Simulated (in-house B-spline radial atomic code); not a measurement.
A radial electron density 4πr²n(r) was computed for an atom or ion in its tabulated ground configuration with an all-electron radial atomic-structure program (B-spline basis); method: Dirac-Hartree-Fock, average of configuration. Columns: r (bohr), 4πr²n(r) (electrons per bohr), bar.

```
0.000403    4.237 #
0.000484    5.594 ##
0.000582    7.367 ##
0.000699    9.641 ###
 0.00084    12.56 ###
 0.00101    16.29 ####
 0.00121    20.89 ######
 0.00146    26.85 #######
 0.00175    33.89 #########
  0.0021    42.42 ###########
 0.00253    52.67 ##############
 0.00303    64.02 #################
 0.00365    76.93 #####################
 0.00438    90.18 ########################
 0.00526    103.2 ############################
 0.00632    114.9 ###############################
 0.00759    123.6 #################################
 0.00912    128.3 ###################################
   0.011    128.2 ##################################
  0.0132    123.9 #################################
  0.0158    117.8 ################################
   0.019    113.6 ###############################
  0.0228    115.5 ###############################
  0.0274    125.9 ##################################
   0.033    142.8 ######################################
  0.0396    158.3 ###########################################
  0.0476    163.6 ############################################
  0.0571      155 ##########################################
  0.0686    139.1 #####################################
  0.0825    130.9 ###################################
  0.0991      139 #####################################
   0.119    152.3 #########################################
   0.143    147.8 ########################################
   0.172    117.9 ################################
   0.206    85.73 #######################
   0.248    76.32 #####################
   0.298    85.12 #######################
   0.358     83.1 ######################
    0.43    58.87 ################
   0.516    28.68 ########
    0.62    9.145 ##
   0.745    1.822 
   0.896   0.2101 
    1.08  0.01252 
    1.29 0.0004301
```

Which atom or ion is it?
A. Rn36+
B. At35+
C. Ac36+
D. Rn35+

D. The area under the curve, ∫4πr²n dr = ∫r·4πr²n d(ln r) on this logarithmic grid, is 51 electrons, which only this option has. The configuration is [Kr] 4d10 4f5.

A run of the calculation behind this took 0.99 s of wall time on one thread (processor not recorded).
